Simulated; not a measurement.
Reactions of C2H5AlClF (`[F][AlH][CH2]CCl`).

Isolated molecules relaxed with PBE0-D4/def2-TZVP; ΔE leaves out vibrations. CCSD(T)/CBS is the MP2 limit (def2-TZVPP, def2-QZVPP) plus CCSD(T) − MP2 in def2-TZVPP, frozen cores. This one scheme is used for every species. Functionals use def2-TZVPP. B3LYP here is the variant with VWN-RPA as its local correlation; programs differ in this. Each species was taken in one conformer, which may not be the lowest. Close contacts that the SMILES don't draw, and that count in the energies: Al···F 1.96 Å in `FC[S][AlH][F]`.

```
                                                     reaction  B3LYP-D4 (kJ/mol)  B2PLYP (kJ/mol)  ωB97X-V (kJ/mol)  CCSD(T)/CBS(def2) (kJ/mol)
        `[F][AlH][CH2]CCl` + `FCS` → `FC[S][AlH][F]` + `CCCl`               -126             -131              -133                        -137
`[F][AlH][CH2]CCl` + `O[SiH3]` → `[F][AlH][O][SiH3]` + `CCCl`               -174             -178              -171                        -173
          `[F][AlH][CH2]CCl` + CH₃OH → `COCCCl` + `[F][AlH2]`                 68               69                63                          71
           `[F][AlH][CH2]CCl` + H₂S → `[F][AlH][SH]` + `CCCl`               -121             -124              -122                        -123
 `[F][AlH][CH2]CCl` + `O[SiH3]` → `[SiH3]OCCCl` + `[F][AlH2]`                 77               79                74                          82
         `[F][AlH][CH2]CCl` + CH₃OH → `C[O][AlH][F]` + `CCCl`               -150             -154              -147                        -147
      `[F][AlH][CH2]CCl` + `CNC` → `C[N](C)[AlH][F]` + `CCCl`               -103             -104              -100                        -102
```

Largest T1 diagnostic: 0.013, for `FC[S][AlH][F]`.

Wall-clock times of runs on species here (3 to 12 atoms): PBE0-D4/def2-TZVPP single point (15 runs), 0.25 to 4.7 s each; wB97X-V/def2-TZVPP single point (15 runs), 0.45 to 13 s each; MP2/def2-QZVPP single point (10 runs), 4.3 to 27 s each; PBE0-D4/def2-TZVP vibrational analysis (13 runs), 2.9 s to 3 min each. They ran on 2 to 4 threads of various AMD EPYC, Arm Neoverse and Intel Xeon processors (where recorded). Some hosts were shared with other jobs. The program was a development build.
